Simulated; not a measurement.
Gas-phase electronic energies from the program, PBE0-D4/def2-TZVP geometries. CBS: MP2 limit from def2 TZ/QZ plus the TZ coupled-cluster correction, frozen cores. def2 core potentials past Kr. For Mo outer-core shells are correlated without core-valence functions, which leaves a few kJ/mol of doubt a bond. Each species was taken in one conformer, which may not be the lowest.

`C=COC(C)C` + `[OH][Mo]([F])(=[S])([Cl])[Cl]` → `C[O][Mo]([F])(=[S])([Cl])[Cl]` + `C=COCC`  (substitution at a C–C bond)

| species | HF/def2-SVP energy (Eh) |
| --- | --- |
| `C=COC(C)C` | -269.79599 |
| `[OH][Mo]([F])(=[S])([Cl])[Cl]` | -1558.45052 |
| `C[O][Mo]([F])(=[S])([Cl])[Cl]` | -1597.45245 |
| `C=COCC` | -230.78782 |

**Question.** Work out ΔE.

**Answer.** ΔE = (-1597.45245) + (-230.78782) − (-269.79599) − (-1558.45052) = 0.00624 Eh = +16.4 kJ/mol. CCSD(T)/CBS gives +31.6 kJ/mol.

Largest T1 diagnostic among the species: 0.024, so the coupled-cluster value is less sure than usual.

In def2-TZVPP, CCSD(T) changes the Hartree–Fock value by +4.7 kJ/mol (the triples alone add −1.9 kJ/mol) and MP2 changes it by +4.6 kJ/mol. From BLYP to BHLYP (50 % exact exchange), in def2-TZVPP and without D4, ΔE moves by +7.6 kJ/mol. Leaving LDA and LC-ωPBE aside and taking each functional with its dispersion term where it has one, the values, not all of them listed here, spread over 12.6 kJ/mol, from BLYP-D4 to ωB97M-V. LDA lies +6.2 kJ/mol from PBE without D4.

Wall times of runs on species here (7 to 16 atoms): BLYP-D4/def2-TZVPP single point (4 runs), 1.9 to 8 s each on 2 to 8 threads, plus one NVIDIA H100 GPU for 2 of the runs; PBE0-D4/def2-TZVP vibrational analysis (4 runs), 94 s to 3.2 min each on 2 to 8 threads, plus one NVIDIA H100 GPU for 2 of the runs. They ran on AMD EPYC 7R13 or Arm Neoverse V1. The hosts and some GPUs were shared with other jobs. The program was a development build.
